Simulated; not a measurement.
Consider the ligand exchange at the Si–S bond: `C[SiH](S)[SeH]` + CH₃OH → `CO[SiH](C)[SeH]` + H₂S.

Calculated with an electronic-structure code (gas phase, PBE0-D4/def2-TZVP geometries, no zero-point term in ΔE). CBS: MP2 limit from def2 TZ/QZ plus the TZ coupled-cluster correction, frozen cores. This one scheme is used for every species. DFT in def2-TZVPP. For Se outer-core shells are correlated without core-valence functions, which leaves a few kJ/mol of doubt a bond. Scalar relativity is left out up to krypton. One conformer a species, not always the lowest.

`C[SiH](S)[SeH]`:

Z-matrix (Å, degrees):
```
C
Si 1 1.862
H 1 1.092 2 109.9
H 1 1.092 2 110.7 3 -120.1
H 1 1.094 2 110.5 3 119.7
S 2 2.140 1 110.8 3 178.9
Se 2 2.275 1 113.5 3 58.9
H 2 1.486 1 110.6 3 -56.7
H 6 1.346 2 94.5 1 42.2
H 7 1.470 2 92.8 1 60.1
```

CH₃OH:

```xyz
6

C     0.237    0.253    0.079
O    -0.242   -1.055   -0.130
H     1.288    0.168    0.359
H    -0.291    0.767    0.892
H     0.175    0.871   -0.825
H    -1.168   -1.005   -0.376
```

`CO[SiH](C)[SeH]`:

Z-matrix (Å, degrees):
```
C
O 1 1.408
H 1 1.097 2 111.5
H 1 1.095 2 111.1 3 -121.4
H 1 1.091 2 108.2 3 119.2
Si 2 1.639 1 123.8 3 59.4
Se 6 2.291 2 112.3 1 57.5
C 6 1.851 2 106.7 1 176.5
H 6 1.488 2 109.6 1 -60.1
H 7 1.467 6 92.8 2 -90.1
H 8 1.092 6 110.7 2 174.5
H 8 1.093 6 110.0 2 54.2
H 8 1.092 6 110.7 2 -65.2
```

H₂S:

Z-matrix (Å, degrees):
```
S
H 1 1.341
H 1 1.341 2 92.3
```

CCSD(T)/CBS gives -43.0 kJ/mol.

(1) Another level gave -47.0 kJ/mol. Which?
A. PBE/def2-TZVPP
B. HF/def2-TZVPP
C. SCS-MP2/def2-TZVPP
D. r2SCAN/def2-TZVPP

Largest T1 diagnostic among the species: 0.010.

## Answers

(1) C. SCS-MP2/def2-TZVPP -47.0, PBE -32.0, r2SCAN -41.9, HF/def2-TZVPP -54.6 kJ/mol.

In def2-TZVPP, CCSD(T) changes the Hartree–Fock value by +8.0 kJ/mol (the triples alone add +1.9 kJ/mol) and MP2 changes it by +11.3 kJ/mol.

CCSD(T)/CBS has its own doubt, a few kJ/mol and more with outer-core shells, so smaller differences from it don't rank the levels.

Wall times of runs on species here (3 to 13 atoms): PBE0-D4/def2-TZVPP single point (4 runs), 0.25 to 4.2 s each on 2 to 4 threads, plus one NVIDIA H100 GPU for one of the runs; CCSD(T)/def2-TZVPP single point (4 runs), 0.3 s to 3 min each on 2 to 4 threads, plus one NVIDIA H100 GPU for one of the runs; PBE0-D4/def2-TZVP vibrational analysis (2 runs), 2.9 to 29 s each on 2 threads; PBE0-D4/def2-TZVP relaxation (4 runs), 0.6 to 47 s each on 2 to 4 threads, plus one NVIDIA H100 GPU for one of the runs. They ran on AMD EPYC 7R13 or Arm Neoverse V1 (where recorded). Some hosts and some GPUs were shared with other jobs. The program was a development build.
